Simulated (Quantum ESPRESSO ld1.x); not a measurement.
Results of a calculation; reference values are marked as such.
Species: Au10+. Configuration: [Xe] 4f14 5d1 (the NIST ground configuration). Code: ld1.x of Quantum ESPRESSO 7.5. Model: non-relativistic Kohn-Sham, PBE, spin-unpolarised, spherical densities, point nucleus; relativity is left out, which matters for an element this heavy.

Unscreened Slater integrals over Kohn-Sham orbitals (hartree).

integral,value
"F0(5d,5d)",0.76513
"F2(5d,5d)",0.41293
"F4(5d,5d)",0.28240
"F0(5d,5p)",0.81251
"F2(5d,5p)",0.43351
"G1(5d,5p)",0.54399
"G3(5d,5p)",0.34478
"F0(5d,5s)",0.83029
"G2(5d,5s)",0.41333
"F0(5d,4f)",0.96153
"F2(5d,4f)",0.26029
"F4(5d,4f)",0.12748
"G1(5d,4f)",0.082735
"G3(5d,4f)",0.082892
"G5(5d,4f)",0.067860
"F0(5d,4d)",0.96721
"F2(5d,4d)",0.25076
"F4(5d,4d)",0.11681
"G0(5d,4d)",0.058650
"G2(5d,4d)",0.072205
"G4(5d,4d)",0.060753
"F0(5p,5p)",0.87308
"F2(5p,5p)",0.47694
"F0(5p,5s)",0.89655
"G1(5p,5s)",0.62569
"F0(5p,4f)",1.0734
"F2(5p,4f)",0.32981
"G2(5p,4f)",0.11208
"G4(5p,4f)",0.099338
"F0(5p,4d)",1.0811
"F2(5p,4d)",0.32074
"G1(5p,4d)",0.087139
"G3(5p,4d)",0.087409
"F0(5s,5s)",0.92265
"F0(5s,4f)",1.1231
"G3(5s,4f)",0.12055
"F0(5s,4d)",1.1317
"G2(5s,4d)",0.10164
"F0(4f,4f)",1.8973
"F2(4f,4f)",0.95215
"F4(4f,4f)",0.60849
"F6(4f,4f)",0.44108
"F0(4f,4d)",1.9162
"F2(4f,4d)",0.94846
"F4(4f,4d)",0.61256
"G1(4f,4d)",1.0737
"G3(4f,4d)",0.69841
"G5(4f,4d)",0.50071
"F0(4d,4d)",1.9562
"F2(4d,4d)",0.99932
"F4(4d,4d)",0.67200

Derived for the open shells (J is the average intra-shell exchange parameter used in DFT+U). 5d: Racah B = F2/49 - 5 F4/441 = 0.005225 hartree, C = 35 F4/441 = 0.02241 hartree, C/B = 4.29, F4/F2 = 0.684, J = (F2 + F4)/14 = 0.04967 hartree.

Timing: the run behind this took 0.96 s on one thread (processor not recorded).
